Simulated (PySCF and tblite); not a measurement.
Results of a calculation; reference values are marked as such.
C9H11F, numbered as in [CH:1]#[C:2][C@H:3]1[CH2:4][CH2:5][C@@H:6]2[CH2:7][C@:8]2([F:9])[CH2:10]1.

Free energies: PBE0-D3(BJ)/pcSseg-1 on GFN2-xTB structures plus GFN2-xTB thermal terms, symmetry and mirror images included. Conformers within 2.5 kcal/mol (GFN2-xTB free energy) were kept, 2 at most. (PySCF 2.14, tblite 0.8.)

The 6-ring runs over atoms 3–4–5–6–8–10.

| conformer | shape | symmetry | E(GFN2) kcal/mol |
| --- | --- | --- | --- |
| 1 | 6-ring half-chair (ring torsions -52, 20, -4, 18, -49, 68°) | C1 | 0.00 |
| 2 | 6-ring half-chair (ring torsions 50, -17, 0, -16, 48, -67°) | C1 | 0.18 |

(1) Which of these conformers is the most populated at 298.15 K, and with what share?

(2) Give the DFT energies and free energies relative to the lowest, and all weights.

(3) How does its share change from 250 K to 350 K?

Results:

(1) Conformer 1, about 59 %. The lead over the next is within the error of the method.

(2) 
```csv
conformer,shape,E(DFT) kcal/mol,G(298.15 K) kcal/mol,weight %
1,"6-ring half-chair (ring torsions -52, 20, -4, 18, -49, 68°)",0.00,0.00,59.0
2,"6-ring half-chair (ring torsions 50, -17, 0, -16, 48, -67°)",0.00,0.22,41.0
```

(3) From 59 % to 59 %; the mixing entropy goes from 1.35 to 1.34 cal/(mol K).

Cost: the calculation behind this (21 atoms in its input) took 56 s (wall time) on one thread of AMD EPYC 9R45. The host was shared, so the time is rough.
